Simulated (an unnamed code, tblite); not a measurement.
Forces on HfCp2Br2 (C₁₀H₁₀Br₂Hf) at its PBE-D4/def2-SVP geometry. Total charge 0; singlet.

In the def2 sets Hf takes a core potential; there is no spin–orbit coupling. The xTB rows come from tblite.

GFN1-xTB (tblite), largest force 0.68 eV/Å:

```xyz
23
positions Å, forces eV/Å
Hf   -0.169    0.537    0.399   -0.166    0.527    0.390
C     0.114   -1.971    0.372    0.015    0.309    0.229
C    -1.082   -1.716    1.101    0.284    0.263    0.078
C    -0.722   -1.061    2.322    0.181   -0.042   -0.337
C     0.687   -0.901    2.337   -0.181   -0.033   -0.346
C     1.209   -1.440    1.120   -0.352    0.135    0.023
H     0.182   -2.490   -0.591    0.001   -0.002    0.462
H    -2.101   -1.978    0.790    0.400   -0.111    0.206
H    -1.419   -0.713    3.093    0.271   -0.322   -0.183
H     1.271   -0.412    3.124   -0.182   -0.381   -0.186
H     2.268   -1.469    0.831   -0.371   -0.197    0.196
C     0.922    0.106   -1.826   -0.354    0.160    0.138
C     1.184    1.475   -1.544   -0.370   -0.125    0.118
C    -0.060    2.177   -1.557    0.057   -0.362    0.003
C    -1.088    1.244   -1.876    0.334   -0.081    0.209
C    -0.491   -0.040   -2.024    0.246    0.239    0.207
H     1.673   -0.690   -1.899   -0.263    0.327   -0.188
H     2.165    1.913   -1.325   -0.323   -0.124   -0.304
H    -0.200    3.242   -1.337    0.081   -0.346   -0.293
H    -2.157    1.470   -1.955    0.414   -0.045   -0.197
H    -1.019   -0.967   -2.281    0.235    0.374   -0.120
Br   -2.488    1.457    1.067    0.245   -0.035   -0.021
Br    1.322    2.228    1.659   -0.201   -0.129   -0.085
```

GFN2-xTB (tblite), largest force 0.59 eV/Å:

```
Hf 0.008 -0.035 -0.021
C -0.011 0.491 0.048
C 0.217 0.425 0.080
C 0.146 0.076 -0.443
C -0.172 0.070 -0.425
C -0.311 0.323 0.011
H -0.001 -0.009 0.589
H 0.471 -0.091 0.248
H 0.322 -0.365 -0.212
H -0.225 -0.451 -0.220
H -0.447 -0.201 0.252
C -0.317 0.088 0.353
C -0.398 -0.103 0.242
C 0.048 -0.418 0.183
C 0.320 -0.087 0.321
C 0.156 0.177 0.385
H -0.311 0.420 -0.230
H -0.396 -0.150 -0.339
H 0.087 -0.398 -0.313
H 0.498 -0.055 -0.220
H 0.260 0.478 -0.142
Br 0.463 -0.014 0.001
Br -0.408 -0.172 -0.148
```

PBE-D4/def2-TZVP (unnamed code), largest force 0.36 eV/Å:

```
Hf 0.020 -0.051 -0.032
C -0.010 -0.057 -0.018
C -0.044 -0.034 -0.027
C -0.003 0.033 0.063
C -0.008 0.031 0.053
C 0.066 -0.018 -0.018
H -0.022 0.186 0.289
H 0.319 0.102 0.091
H 0.217 -0.101 -0.261
H -0.184 -0.143 -0.269
H -0.336 0.022 0.082
C 0.068 -0.019 -0.024
C 0.047 0.010 0.006
C -0.022 0.062 0.001
C -0.037 0.023 -0.002
C -0.052 -0.045 -0.038
H -0.243 0.243 0.040
H -0.317 -0.143 -0.047
H 0.046 -0.342 -0.055
H 0.342 -0.077 0.049
H 0.168 0.285 0.097
Br -0.034 0.007 0.006
Br 0.018 0.025 0.015
```

Wall time with 23 atoms in the input: PBE-D4/def2-TZVP single point in the unnamed code, 25 s on 4 threads, on Arm Neoverse V1. The hosts were shared, and the unnamed code was a development build.
